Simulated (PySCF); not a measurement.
Electronic structure of Pa⁷²⁺ (protactinium, charge +72) at the UHF level

Configuration: [Ar] 3d1, 2D determinant. All numbers are calculated (PySCF 2.14, scalar relativity by spin-free X2C-1e, in an even-tempered Gaussian basis (19 s from 23 bohr⁻², ratio 2.2; 15 p from 30 bohr⁻², ratio 2.2; 8 d from 30 bohr⁻², ratio 2.2; 4 f from 110 bohr⁻², ratio 2.4; 3 g from 160 bohr⁻², ratio 2.4; 3 h from 240 bohr⁻², ratio 2.4)).

```
Total energy                                                  : -21089.309968 hartree
One-electron energy                                           : -22958.4645 hartree
Hartree (Coulomb) energy                                      : 2118.8536 hartree
Exchange energy                                               : -249.6990 hartree
⟨S²⟩                                                          : 0.7501
⟨L²⟩                                                          : 6.001
Sum of ⟨r⟩                                                    : 1.724 bohr
Sum of ⟨r²⟩                                                   : 0.2362 bohr²
Traceless quadrupole moment −½Σ⟨3z² − r²⟩ along its main axis : 0.00526 e·bohr²
```

```tsv
shell	electrons	mean orbital energy (hartree)	spread (hartree)	rms radius, mean of both spins (bohr)
1s α	1	-4385.24363	0	0.0155
1s β	1	-4385.23474	0	0.0155
2s α	1	-997.25300	0	0.0623
2s β	1	-996.82291	0	0.0623
2p α	3	-873.18612	0.10978	0.0584
2p β	3	-872.72069	0.45569	0.0584
3s α	1	-389.19156	0	0.152
3s β	1	-388.66108	0	0.152
3p α	3	-352.79103	0.22185	0.154
3p β	3	-352.15827	0.54545	0.154
3d α	1	-325.18022	0	0.138
```

Spin-orbit coupling, absent here, splits the open shell strongly.

Densities and radii are taken from the X2C orbitals without a picture-change correction, which distorts them close to the nucleus.

Spin-orbit constants ζ (cm⁻¹) from the X2C one-electron operator on these orbitals: bare nucleus, nucleus screened by l(l+1)(2l+1)/3 electrons, and screened by the Breit-Pauli mean field of the electrons.

```json
{"shell": "2p", "bare": "17600000", "screened nucleus": "17210000", "mean field": "17100000"}
{"shell": "3p", "bare": "4638000", "screened nucleus": "4536000", "mean field": "4515000"}
{"shell": "3d", "bare": "729100", "screened nucleus": "649000", "mean field": "646100"}
```

To first order the Landé constant is A = 646100 cm⁻¹, so the lowest level has J = 3/2 and lies 120 eV below the centre of the term. First order in ζ underestimates the shift of the j = l − 1/2 level at high Z.

Timing: the PySCF run behind this took 44 s of wall time on 2 threads of Arm Neoverse N1. The host was shared, so the time is rough. Work shared with other runs, such as the integrals, isn't counted.
